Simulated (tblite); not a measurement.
Parent: `[SiH3:1][CH:2]=[C:3]=[S:4]`, C2H4SSi.

Structures optimised with GFN2-xTB, isolated species. One conformer each, not checked by frequencies here.

```json
{"coordinate of the parent": "Si1–C2", "value": "1.892 Å"}
{"coordinate of the parent": "C2=C3", "value": "1.289 Å"}
{"coordinate of the parent": "C3=S4", "value": "1.560 Å"}
{"coordinate of the parent": "Si1–C2–C3", "value": "122.1°"}
{"coordinate of the parent": "C2–C3–S4", "value": "175.1°"}
```

Task: How does the shared frame change in `[CH3:1][Si:2]([CH3:3])([CH3:4])[O:5][C:6]([SiH3:7])=[C:8]=[S:9]` with Si2–O5–C6–Si7 -179°, C5H12OSSi2? Atoms pair as Si1 = Si7, C2 = C6, C3 = C8, S4 = S9 (parent first).

Result: 
| parent | relative | value in the relative | change |
| --- | --- | --- | --- |
| Si1–C2 | Si7–C6 | 1.903 Å | +0.011 |
| C2=C3 | C6=C8 | 1.292 Å | +0.003 |
| C3=S4 | C8=S9 | 1.568 Å | +0.008 |
| Si1–C2–C3 | Si7–C6–C8 | 121.2° | -0.9 |
| C2–C3–S4 | C6–C8–S9 | 169.7° | -5.4 |

Of the parent's bonds, Si1–C2 changes most (+0.011 Å). Bonds of the relative outside the shared frame: C1–Si2 1.897, Si2–C3 1.906, Si2–C4 1.906, Si2–O5 1.651, O5–C6 1.363 Å.

Task: How does the shared frame change in `[SiH3:1][C:2](=[C:3]=[S:4])[c:5]1[cH:6][cH:7][cH:8][cH:9][n:10]1` with Si1–C2–C5–C6 180°, C7H7NSSi? Atoms pair as Si1 = Si1, C2 = C2, C3 = C3, S4 = S4 (parent first).

Result: 
```json
{"parent": "Si1–C2", "relative": "Si1–C2", "value in the relative": "1.930 Å", "change": "+0.038"}
{"parent": "C2=C3", "relative": "C2=C3", "value in the relative": "1.287 Å", "change": "-0.002"}
{"parent": "C3=S4", "relative": "C3=S4", "value in the relative": "1.561 Å", "change": "+0.001"}
{"parent": "Si1–C2–C3", "relative": "Si1–C2–C3", "value in the relative": "123.1°", "change": "+1.0"}
{"parent": "C2–C3–S4", "relative": "C2–C3–S4", "value in the relative": "172.6°", "change": "-2.5"}
```

Of the parent's bonds, Si1–C2 changes most (+0.038 Å). Bonds of the relative outside the shared frame: C2–C5 1.428, C5–C6 1.398, C6–C7 1.379, C7–C8 1.392, C8–C9 1.385, C9–N10 1.319, C5–N10 1.336 Å.

Task: How does the shared frame change in `[F:1][CH2:2][C:3]([SiH3:4])=[C:5]=[S:6]` with F1–C2–C3–Si4 40°, C3H5FSSi? Atoms pair as Si1 = Si4, C2 = C3, C3 = C5, S4 = S6 (parent first).

Result: 
```csv
parent,relative,value in the relative,change
Si1–C2,Si4–C3,1.908 Å,+0.016
C2=C3,C3=C5,1.291 Å,+0.002
C3=S4,C5=S6,1.560 Å,0.000
Si1–C2–C3,Si4–C3–C5,119.1°,-3.0
C2–C3–S4,C3–C5–S6,173.8°,-1.3
```

Of the parent's bonds, Si1–C2 changes most (+0.016 Å). Bonds of the relative outside the shared frame: F1–C2 1.375, C2–C3 1.497 Å.

Task: How does the shared frame change in `[O:1]=[S:2](=[O:3])([OH:4])[C:5]([SiH3:6])=[C:7]=[S:8]` with O1–S2–O4–H 7°, O1–S2–C5–Si6 150°, C2H4O3S2Si? Atoms pair as Si1 = Si6, C2 = C5, C3 = C7, S4 = S8 (parent first).

Result: 
| parent | relative | value in the relative | change |
| --- | --- | --- | --- |
| Si1–C2 | Si6–C5 | 1.891 Å | -0.001 |
| C2=C3 | C5=C7 | 1.283 Å | -0.006 |
| C3=S4 | C7=S8 | 1.554 Å | -0.006 |
| Si1–C2–C3 | Si6–C5–C7 | 135.0° | +12.9 |
| C2–C3–S4 | C5–C7–S8 | 177.9° | +2.8 |

Of the parent's bonds, C2–C3 and C3–S4 change most and about equally (-0.006 Å). Bonds of the relative outside the shared frame: O1=S2 1.428, S2=O3 1.428, S2–O4 1.613, S2–C5 1.746 Å.

Task: How does the shared frame change in `[SiH3:1][C:2](=[C:3]=[S:4])[N:5]1[CH2:6][CH2:7][CH2:8][CH2:9]1` with Si1–C2–N5–C6 -38°, C2–N5–C6–C7 -173°, N5–C6–C7–C8 40°, C6–C7–C8–C9 -34°, C7–C8–C9–N5 16°, C6H11NSSi? Atoms pair as Si1 = Si1, C2 = C2, C3 = C3, S4 = S4 (parent first).

Result: 
```
   parent   relative  value in the relative  change
   Si1–C2     Si1–C2                1.900 Å  +0.008
    C2=C3      C2=C3                1.303 Å  +0.014
    C3=S4      C3=S4                1.571 Å  +0.011
Si1–C2–C3  Si1–C2–C3                 114.8°    -7.3
 C2–C3–S4   C2–C3–S4                 172.3°    -2.8
```

Of the parent's bonds, C2–C3 changes most (+0.014 Å). Bonds of the relative outside the shared frame: C2–N5 1.390, N5–C6 1.448, C6–C7 1.524, C7–C8 1.529, C8–C9 1.532, N5–C9 1.457 Å.

The numbers are calculated, not measured.

Cost: 6 timed runs behind this (GFN2-xTB geometry optimisation; inputs of 8 to 21 atoms) needed 0.18 to 1.8 s of wall time each (median 0.47 s), on one thread of various AMD EPYC and Arm Neoverse processors. The hosts were shared, so the times are rough.
